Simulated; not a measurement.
Rg, configuration [Hg] 5f14 6p5.75 6d10 7s1.25 (fractional occupations, a model configuration). Calculated with a radial shooting solver on a logarithmic mesh with Libxc functionals: scalar-relativistic Kohn-Sham, LDA (Slater exchange, Perdew-Wang correlation), spin-polarised, spherical densities, point nucleus; open shells are filled with parallel spins first (spin-orbit coupling, left out, can overturn this in heavy ions).

X-ray form factor f0, the Fourier transform of the density (f0(0) = 111):

sin(theta)/lambda (1/angstrom),f0 (electrons)
0.05,109.600
0.1,105.863
0.15,100.794
0.2,95.296
0.25,89.902
0.3,84.837
0.4,75.862
0.5,68.279
0.6,61.841
0.8,51.630
1,44.103
1.25,37.302
1.5,32.250
2,24.465

Time and hardware: the calculation behind this took 0.42 s (wall time) on one thread (processor not recorded).
